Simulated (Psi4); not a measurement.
Here is a job for Psi4.
```
memory 2 GB

molecule mol {
1 2
  N     2.244114   -0.288952    0.146351
  C     0.932114   -0.120019    0.060788
  C     0.325227    1.087390    0.524676
  C    -1.030799    1.250598    0.431162
  C    -1.828711    0.235465   -0.119260
  C    -1.249121   -0.957035   -0.579848
  C     0.104680   -1.142745   -0.496639
  H     2.683928   -1.140505   -0.179370
  H     2.839177    0.429350    0.539562
  H     0.950896    1.859974    0.945840
  H    -1.492489    2.161226    0.780538
  H    -2.897328    0.373060   -0.188951
  H    -1.877048   -1.727364   -1.000284
  H     0.563729   -2.054997   -0.847063
}

set basis sto-3g
set reference uhf

energy('ccsd(t)')
print_variables()
```

### Question
What total energy does CCSD(T)/STO-3G (Psi4) give?

### Answer
-282.5112 Eh

### Question
What is the computed number of basis functions (CCSD(T)/STO-3G)?

### Answer
42

### Question
Give the coupled-cluster correlation energy (without the perturbative part) at the level CCSD(T)/STO-3G.

### Answer
-0.4445 Eh

### Question
Give the MP2 correlation energy at the level CCSD(T)/STO-3G.

### Answer
-0.3319 Eh

### Question
Estimate the SCF-reference <S^2> that CCSD(T)/STO-3G returns for this input.

### Answer
1.398

### Question
Give the nuclear repulsion energy at the level CCSD(T)/STO-3G.

### Answer
272.6125 Eh

These values belong to the state on which the SCF converged, which isn't shown to be the lowest. Its <S^2> lies far above that of a pure doublet: the UHF reference is strongly spin-contaminated, and the MP2 and coupled-cluster correlation energies rest on it.
